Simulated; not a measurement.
Rn2+, 84 electrons, occupied as [Xe] 4f14 5d9.5 6s2 6p4.5 (fractional occupations, a model configuration). Calculated with a radial shooting solver on a logarithmic mesh with Libxc functionals: scalar-relativistic Kohn-Sham, BLYP, spin-unpolarised, spherical densities, finite nucleus; Fermi nuclear charge, rms radius 5.6915 fm.

Radial electron density D(r) = 4 pi r^2 rho(r):

r (bohr),D(r) (e/bohr)
0.001233,20.81
0.001436,25.46
0.001671,30.97
0.00193,37.05
0.002247,44.43
0.002616,52.78
0.003021,61.54
0.003517,71.50
0.004062,81.37
0.004729,91.82
0.005505,101.7
0.006358,110.0
0.007401,116.7
0.008616,120.8
0.009951,121.8
0.01158,119.9
0.01349,115.8
0.01558,111.2
0.01813,107.9
0.02111,108.6
0.02438,114.7
0.02838,126.9
0.03304,142.8
0.03816,156.8
0.04442,165.1
0.05171,162.9
0.05972,152.0
0.06952,137.8
0.08029,130.3
0.09347,134.4
0.1088,147.5
0.1257,156.6
0.1463,150.5
0.1703,127.7
0.1967,103.3
0.229,91.50
0.2666,97.62
0.3079,107.4
0.3584,105.0
0.4172,85.59
0.4819,61.54
0.561,42.65
0.6531,34.04
0.7542,30.75
0.878,26.66
1.022,20.51
1.18,14.58
1.374,10.000
1.587,7.390
1.848,5.620
2.151,4.104
2.484,2.730
2.892,1.511
3.367,0.6882
3.888,0.2667
4.526,0.07635
5.269,0.01609
6.086,0.002668
7.085,0.0002728

D(r) has 4 maxima, at r = 0.00972, 0.0466, 0.130, 0.326 bohr, and minima at 0.0192, 0.0822, 0.233 bohr, inside which lie 1.86, 10.89, 30.12 electrons.

Time and hardware: the run behind this took 0.11 s on one thread (processor not recorded).
